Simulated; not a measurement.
# Reading a saddle point

A first-order saddle point of CH5BBrN, singlet, PBE0-D4/def2-TZVP, with one imaginary mode of 758i cm⁻¹:

```
atom    x (Å)    y (Å)    z (Å)
  B1  -0.3461   0.2111   0.1108
 Br2   0.5601  -2.6307  -0.5478
  N3  -1.3685  -0.5763   0.2037
  H4  -0.8326  -1.6309  -0.0842
  C5   0.8570   1.1162  -0.0045
  H6  -2.3441  -0.5045   0.4274
  H7   1.2803   1.0403  -1.0084
  H8   1.6187   0.8180   0.7190
  H9   0.5752   2.1569   0.1841
```

Basis: def2-TZVPP and def2-QZVPP; cores frozen in the correlated methods. Filled d shells of the heavier atoms are correlated. The def2 sets are not built for correlating such inner shells, so the correlated values are less sure here. Extrapolation: Hartree–Fock as exp(−7.88 √X), correlation as X^−2.97.

Q: Which contacts change along the imaginary mode, and what lies on either side? (A judgement: the text doesn't fix the answer.)

A: The calculation gives: The step is CH₅BBrN ([CH3][B]([NH2])[Br]) → CH₄BN ([CH3][B][NH]) + HBr, with the molecules in contact on both sides. Shortening one way: Br2–H4; lengthening the same way: B1–Br2, N3–H4.
```tsv
pair	one side (Å)	saddle (Å)	other side (Å)
Br2–H4	2.96	1.78	1.45
B1–Br2	1.95	3.05	3.79
N3–H4	1.01	1.22	1.97
```

Q: Which side is lower, and how far does the saddle lie above each? (An estimate is asked for; the value comes from the calculation.)

A: The calculation gives: The side with B1–Br2, N3–H4 short is lower by 48.68 kcal/mol; the saddle lies 60.53 kcal/mol above it and 11.85 kcal/mol above the other (CCSD(T) at an estimated basis limit (MP2 extrapolated from triple and quadruple zeta, plus CCSD(T) − MP2 in triple zeta); electronic energies).

The T1 diagnostic stays at or below 0.013. The end structure is not quite a true minimum (one mode of 30i cm⁻¹).

Labels in which every atom is bracketed show which atoms are joined, not bond orders.

For scale, one of the runs: CCSD(T)/def2-TZVPP, 211 basis functions, launched by `dft run in.yaml --threads 4 --pin off --events-out ev --progress --plain --max-ram 9574MiB`. The run took 92 s on 4 CPU threads of an Arm Neoverse V1 (shared host), with 3.1 GiB of host memory at its peak.
